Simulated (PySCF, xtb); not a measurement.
Al(H)2(Cl)(OMe2) (C₂H₈AlClO), SMILES COC.[AlH2][Cl] (of its parts, which are bonded in the computed structure), neutral, multiplicity 1.

GFN2-xTB (xtb) at its own geometry gives an orbital gap of 6.77 eV and a dipole moment of 6.11 D.

Geometry optimised at ωB97X-D3(BJ)/def2-SVP. The structure was generated by enumeration; whether it is a known compound was not checked.

**Question.** What does PBE/def2-TZVP in PySCF give? (An estimate is asked for; the answer gives what the named calculation found.)

**Answer.** gap 5.59 eV (levels -6.25 and -0.67 eV), dipole 5.72 D.
